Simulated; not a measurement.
A nudged elastic band was laid between two geometries of C2H9Al2NS (15 atoms, charge 0, multiplicity 1).

The calculation used an electronic-structure code, RKS PBE-D4/def2-SVP.

```json
{
  "movable images": "5",
  "climbing image": "yes",
  "spring": "5.0 eV/Å²",
  "optimiser": "quadratic models (default)",
  "start path": "IDPP",
  "force threshold": "0.05 eV/Å",
  "iteration limit": "60",
  "end points": "relaxed"
}
```

Image 0:

```xyz
15
Properties=species:S:1:pos:R:3
N -1.054 -0.127 0.152
C 0.208 0.568 -0.285
C 1.428 -0.341 -0.372
Al 1.956 -1.325 1.266
S -0.263 1.363 -1.896
Al -2.284 1.229 -0.821
H -1.123 -1.037 -0.332
H -1.077 -0.310 1.168
H 0.375 1.368 0.469
H 2.301 0.264 -0.704
H 1.278 -1.068 -1.208
H 3.378 -2.049 1.357
H 0.916 -1.402 2.491
H -3.490 0.460 -1.546
H -2.570 2.354 0.292
```

Image 6:

```xyz
15
Properties=species:S:1:pos:R:3
N -0.117 -1.020 0.624
C 0.126 0.185 -0.234
C 1.628 0.196 -0.467
Al 1.866 -0.753 1.315
S -0.929 0.158 -1.793
Al -2.754 1.196 -1.149
H -0.188 -1.862 0.031
H -0.989 -0.963 1.167
H -0.183 1.062 0.370
H 2.018 1.206 -0.689
H 1.906 -0.478 -1.306
H 2.569 -2.199 1.356
H 1.729 0.138 2.648
H -3.902 1.428 -2.228
H -2.802 1.654 0.385
```

Q: Which bonds break or form, and what moves?

A: Bonds broken: N1–Al6. Bonds formed: N1–Al4.

Q: What energy profile does the band end with?

A: The forces met the threshold. The highest image is number 3 of 0 to 6, 9.9 kcal/mol above the first end and 12.1 kcal/mol above the last; the last end lies 2.2 kcal/mol below the first. A vibrational analysis at the climbing image gives one clearly imaginary mode, 408i cm⁻¹: a first-order saddle point. The orbitals stay closed-shell, which can raise the energy where a bond breaks towards radicals; this wasn't checked here.

| image | path coordinate (Å) | energy (kcal/mol) | N1–Al6 (Å) | N1–Al4 (Å) |
| --- | --- | --- | --- | --- |
| 0 | 0.00 | 0.0 | 2.07 | 3.43 |
| 1 | 1.13 | 0.8 | 2.07 | 3.36 |
| 2 | 2.27 | 2.9 | 2.08 | 3.12 |
| 3 | 3.40 | 9.9 | 2.39 | 2.34 |
| 4 | 4.75 | 1.9 | 3.16 | 2.10 |
| 5 | 6.09 | -2.0 | 3.51 | 2.11 |
| 6 | 7.44 | -2.2 | 3.87 | 2.12 |

Q: What is the geometry of the highest image?

A: 
```xyz
15
Properties=species:S:1:pos:R:3
N -0.560 -0.363 0.329
C 0.333 0.664 -0.350
C 1.730 0.072 -0.475
Al 1.510 -1.073 1.150
S -0.447 1.217 -1.956
Al -2.321 0.751 -0.832
H -0.789 -1.238 -0.162
H -1.052 -0.159 1.206
H 0.336 1.520 0.357
H 2.506 0.860 -0.525
H 1.806 -0.549 -1.393
H 1.454 -2.672 1.022
H 1.501 -0.373 2.595
H -3.319 -0.382 -1.358
H -2.709 1.674 0.422
```

Q: What are the harmonic wavenumbers there?

A: 408i, 68, 101, 141, 261, 276, 305, 360, 400, 418, 464, 480, 500, 595, 606, 633, 686, 700, 745, 763, 772, 831, 930, 1004, 1044, 1099, 1212, 1308, 1376, 1482, 1848, 1853, 1857, 1877, 2994, 3004, 3081, 3405, 3551 cm⁻¹.

The band took 18 iterations and of the order of 10 core-minutes.

The run took 5.2 min on 2 threads of Arm Neoverse V2, with other jobs on the host, peak memory 0.21 GiB.
